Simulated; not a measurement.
Two structures of C₂H₁₅AlN₂Si₂, closed shell, reached by relaxing down either side of one saddle point (PBE0-D4/def2-TZVP). Energies are electronic, without zero-point energy. Computed with an electronic-structure code (basis: def2-TZVPP and def2-QZVPP); correlated methods freeze the cores. Extrapolation: Hartree–Fock as exp(−7.88 √X), correlation as X^−2.97. First:

Al1  (-0.098, -0.153, -0.742)
C2  (1.461, -0.716, -1.801)
C3  (-1.929, -0.481, -1.382)
N4  (0.126, -0.315, 1.097)
Si5  (-1.209, 0.069, 2.096)
Si6  (1.656, -0.783, 1.716)
H7  (-0.200, 2.289, -1.745)
N8  (0.006, 1.899, -0.831)
H9  (1.560, -1.806, -1.813)
H10  (2.413, -0.323, -1.428)
H11  (1.371, -0.403, -2.848)
H12  (-2.177, -1.546, -1.327)
H13  (-2.056, -0.188, -2.431)
H14  (-2.698, 0.045, -0.805)
H15  (-0.792, 0.307, 3.506)
H16  (-1.857, 1.336, 1.613)
H17  (-2.286, -0.960, 2.099)
H18  (1.615, -0.881, 3.203)
H19  (2.111, -2.095, 1.177)
H20  (2.720, 0.208, 1.365)
H21  (-0.666, 2.278, -0.168)
H22  (0.927, 2.221, -0.551)
(Å)

Second:

```
22
angstrom
Al -1.0808 0.1829 -0.3957
C 2.0446 0.3913 -1.5659
C -1.6381 -1.1978 -1.6435
N -0.2178 -0.1790 1.1500
Si 0.0282 1.0569 2.3330
Si 0.4320 -1.7437 1.4852
H 1.3143 1.2020 -1.6070
N -1.4849 1.8832 -0.6729
H 1.5629 -0.5656 -1.7730
H 2.4999 0.3607 -0.5771
H 2.8111 0.5684 -2.3200
H -0.7869 -1.7463 -2.0555
H -2.1931 -0.7695 -2.4826
H -2.2835 -1.9367 -1.1597
H 0.4329 2.3386 1.6893
H -1.1960 1.3281 3.1362
H 1.1104 0.6397 3.2682
H -0.0743 -2.2870 2.7770
H 0.0420 -2.6776 0.3950
H 1.9195 -1.7184 1.5681
H -2.0414 2.2073 -1.4469
H -1.2011 2.6623 -0.1021
```

(1) Which bonds change from the first to the second?

(2) Give the saddle point's structure and its height above each. (An estimate is asked for; the value comes from the calculation.)

The T1 diagnostic stays at or below 0.011.

## Answers

(1) C₂H₁₂AlNSi₂ ([CH3][Al]([CH3])[N]([SiH3])[SiH3]) + NH₃ → CH₁₁AlN₂Si₂ ([CH3][Al]([NH2])[N]([SiH3])[SiH3]) + CH₄; bonds formed: C2–H7; dative contacts that become bonds: Al1–N8; bonds broken: Al1–C2, H7–N8.

(2) By the calculation: 35.03 kcal/mol above the first and 33.45 kcal/mol above the second (CCSD(T) at an estimated basis limit (MP2 extrapolated from triple and quadruple zeta, plus CCSD(T) − MP2 in triple zeta)).
Al1  (-0.387, 0.048, -0.572)
C2  (1.439, 0.400, -1.673)
C3  (-1.511, -1.180, -1.582)
N4  (0.045, -0.240, 1.177)
Si5  (-0.201, 0.954, 2.387)
Si6  (0.694, -1.773, 1.616)
H7  (0.445, 1.393, -1.414)
N8  (-0.678, 1.903, -0.891)
H9  (1.629, -0.655, -1.415)
H10  (2.297, 0.946, -1.274)
H11  (1.461, 0.438, -2.764)
H12  (-1.107, -2.196, -1.582)
H13  (-1.616, -0.875, -2.628)
H14  (-2.517, -1.235, -1.154)
H15  (0.388, 2.267, 1.986)
H16  (-1.644, 1.209, 2.668)
H17  (0.447, 0.529, 3.660)
H18  (-0.211, -2.566, 2.494)
H19  (0.916, -2.553, 0.363)
H20  (2.001, -1.651, 2.320)
H21  (-1.386, 2.229, -1.534)
H22  (-0.504, 2.609, -0.189)
(Å)

The step is the kind of exchange with an N–H group that builds nitride films in atomic layer and chemical vapour deposition. Here a small cluster stands in for the surface site.

Labels in which every atom is bracketed show which atoms are joined, not bond orders.

For scale, one of the runs: CCSD(T)/def2-TZVPP, 460 basis functions, launched by `dft run in.yaml --threads 4 --pin off --events-out ev --progress --plain --max-ram 63488MiB --backend cuda --devices 0, --max-vram 37GiB`. Hardware: 4 CPU threads of an AMD EPYC 7R13 and a share of one NVIDIA H100, shared host. Wall time 34 s; peak host memory 1.2 GiB.
